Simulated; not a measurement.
Results of a calculation; reference values are marked as such.
Neutral americium, 95 electrons, occupied as [Hg] 5f7 6p5.5 7s2 7p0.5 (fractional occupations, a model configuration).

Code: a radial shooting solver on a logarithmic mesh with Libxc functionals. Model: scalar-relativistic Kohn-Sham, r2SCAN, spin-polarised, spherical densities, finite nucleus; open shells are filled with parallel spins first (spin-orbit coupling, left out, can overturn this in heavy ions); meta-GGA in the generalised Kohn-Sham scheme; Fermi nuclear charge, rms radius 5.9048 fm.

Energy parts (hartree):
total: -30369.5717
kinetic: 36164.0198
electron-nucleus: -77284.1006
Hartree: 11251.2813
exchange-correlation: -500.7723

Orbitals (lengths in bohr, moments of r in powers of bohr; <r^-3> diverges for s and p1/2; r(90%) holds 90 % of the orbital's charge):
orbital  occ.  eigenvalue (hartree)  <r^-3>      <r>  r(90%)
1s up       1             -4613.513       -  0.01301  0.0242
1s down     1             -4613.512       -  0.01301  0.0242
2s up       1             -874.7911       -  0.05458  0.0854
2s down     1             -874.7913       -  0.05458  0.0854
2p up       3             -718.7225   54530  0.05131  0.0840
2p down     3             -718.7218   54530  0.05131  0.0840
3s up       1             -223.7658       -   0.1408   0.207
3s down     1             -223.7267       -   0.1408   0.207
3p up       3             -180.6278   13420   0.1458   0.218
3p down     3             -180.5867   13430   0.1458   0.218
3d up       5             -144.8408    1443   0.1329   0.206
3d down     5             -144.8095    1444   0.1329   0.206
4s up       1             -58.42519       -   0.3039   0.434
4s down     1             -58.40596       -   0.3040   0.434
4p up       3             -44.30059    3592   0.3284   0.474
4p down     3             -44.28799    3588   0.3285   0.474
4d up       5             -30.62507   354.9   0.3403   0.503
4d down     5             -30.60948   354.5   0.3404   0.502
4f up       7             -16.39596   80.21   0.3340   0.515
4f down     7             -16.36299   80.17   0.3339   0.515
5s up       1             -13.24613       -   0.6296   0.887
5s down     1             -13.13343       -   0.6270   0.884
5p up       3              -8.85164   861.7   0.7095    1.01
5p down     3              -8.69405   876.7   0.7059    1.00
5d up       5              -4.32557   70.55   0.8273    1.20
5d down     5              -4.12790   72.03   0.8229    1.20
5f up       7              -0.24667   7.488    1.296    2.09
5f down     0              -0.04903   6.936    1.431    2.42
6s up       1              -2.06785       -    1.382    1.96
6s down     1              -1.87931       -    1.407    2.01
6p up       3              -1.00367   139.5    1.710    2.47
6p down   2.5              -0.86559   126.6    1.766    2.57
7s up       1              -0.19028       -    3.925    5.78
7s down     1              -0.16310       -    4.077    5.96
7p up     0.5              -0.06148   8.684    5.608    8.32
7p down     0              -0.03555   9.706    5.434    7.85

The highest occupied level is 7p up at -1.673 eV. The spin density at the nucleus is 0.3 e/bohr^3 (1s -1.1, 2s -0.7, 3s -29.9, 4s 40.5, 5s -127.4, 6s 97.0, 7s 22.0). The density falls to 0.001 e/bohr^3 at r = 5.43 bohr. Summed over all electrons, <r^2> = 108.3 bohr^2, which gives a Langevin (diamagnetic) susceptibility term of -85.8 x 10^-6 cm^3/mol. Spin moment in Bohr magnetons: 8. The electron density at the nucleus is 8.749e+06 e/bohr^3 (large components only).

The calculation behind this needed 0.34 s of wall time on one thread (processor not recorded).
